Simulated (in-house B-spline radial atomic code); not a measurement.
Values are calculated unless marked as measured or tabulated.
**Extrapolating the RPA correlation energy in partial waves: Ac6+**

All-electron RPA on PBE orbitals from an all-electron radial atomic-structure program (B-spline basis), scalar-relativistic (spin-free one-electron X2C), finite nucleus, configuration [Xe] 4f14 5d10 6s2 6p3, highest spin. Without the two-electron picture change, the correlation of inner shells comes somewhat too large for so heavy an element. Spin-orbit coupling, left out, splits p levels strongly here. With empty states up to angular momentum L the sums are:

```
L  E_c(L) (hartree)
5         -6.537375
6         -6.967156
7         -7.201004
```

For large l each further wave adds A/(l + 1/2)⁴, because the basis must build the cusp where two electrons meet.

**Question.** Estimate the limit from L = 6 and L = 7.

**Answer.** Wave 7 adds -0.233848, against a sum of (l + 1/2)⁻⁴ of 3.16049e-04, so A = -739.91. The sum over l > 7 is ζ(4, 8.5) = 6.4602e-04, close to 1/(3 × 8³) = 6.5104e-04. The tail is -0.477999 and the limit -7.67900 hartree.

**Question.** How good is the estimate?

**Answer.** A run to L = 11 sums to -7.49373 and extrapolates to -7.59950 hartree, 11.20 millihartree from the run before, so it has not settled and is itself too deep. The estimate differs from that by -79.51 millihartree, while the bare sum at L = 7 misses 398.5 millihartree (5.2 %).

Run times: 7 timed runs behind this took 10 to 19 s of wall time each (median 14 s), on one thread (processor not recorded).
